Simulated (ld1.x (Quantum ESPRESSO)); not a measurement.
# Scattering properties, TM potential for Po (Z = 84)

polonium (Po), norm-conserving Troullier–Martins (Kleinman–Bylander form), made with ld1.x (Quantum ESPRESSO) 7.5 (revPBE, fully relativistic). Core [Xe] 4f14 5d10, reference 6s1.5 6p4.5. Waves: 6s (bound): rc 1.60 bohr; 6p (bound): rc 1.65 bohr; 6d channel at 0.1 Ry: rc 1.40 bohr. Local part: all-electron potential smoothed inside 1.05 bohr (lloc = -1). Core correction: Bessel-smoothed model core, default radius (core density twice the valence density).

Open shells are filled in proportion to 2j + 1 (rel_dist='average').

The phase is arctan(r·u′/u) with u = r·R(r), unwrapped; energies in Ry, scanned from -3 to 5 Ry. A pole is an energy at which the radial function vanishes at the test radius. The pseudo phase is shifted by a multiple of π to meet the all-electron one at the reference energy, and phase errors are pseudo minus all-electron; the curves can meet again beyond the range given. Levels narrower than the energy grid can be missing from the lists of poles. Where the grid stepped over a known ghost or core level, its pole and its step of π were put in at the level’s energy.

Question: For each channel, where are the poles, and over which energies does the pseudopotential scatter like the atom?

Answer:

| channel | radius (bohr) | reference energy (Ry) | poles, all-electron | poles, pseudo | unbroken range about the reference energy with phases within 0.05 rad | phase error 1 Ry above the reference energy (rad) |
| --- | --- | --- | --- | --- | --- | --- |
| s | 1.80 | -1.27 | 4.96 | -0.48 | below -0.8 | -2.765 |
| p1/2 | 1.80 | -0.57 | none | 4.26 | below 0.7 | -0.032 |
| p3/2 | 1.80 | -0.38 | none | 4.02 | below 0.8 | -0.027 |
| d3/2 | 1.80 | 0.10 | -1.72 | -1.77 | -2.8 to 2.5 | -0.004 |
| d5/2 | 1.80 | 0.10 | -1.34 | -2.59, -1.54 | -1.7 to 2.1 | -0.009 |

Note: ghost states, extra bound levels that the all-electron valence spectrum of the same l lacks: s at -393.4 eV, p1/2 at -156.5 eV, d5/2 at -126.3 eV, p3/2 at -115.4 eV, d3/2 at -101.1 eV and 2 more. A true bound ghost makes a file unfit for plane-wave use.

Phases in the d5/2 channel:

```tsv
E (Ry)	all-electron	pseudo
-3.00	0.062	2.182
-2.52	-1.012	-1.332
-2.04	-1.385	-1.484
-1.56	-1.530	-1.568
-1.08	-1.609	-1.623
-0.60	-1.662	-1.667
-0.12	-1.703	-1.704
0.36	-1.739	-1.740
0.84	-1.773	-1.778
1.32	-1.808	-1.822
1.80	-1.846	-1.878
2.28	-1.889	-1.960
2.76	-1.943	-2.094
3.24	-2.012	-2.362
3.72	-2.107	-2.983
4.20	-2.244	-3.821
4.68	-2.458	-4.249
```

The phases are scanned on a grid, which can step over a narrow ghost, so a range of agreement may be shorter than given.

Time and hardware: the calculation behind this took 2.2 s on one thread (processor not recorded).
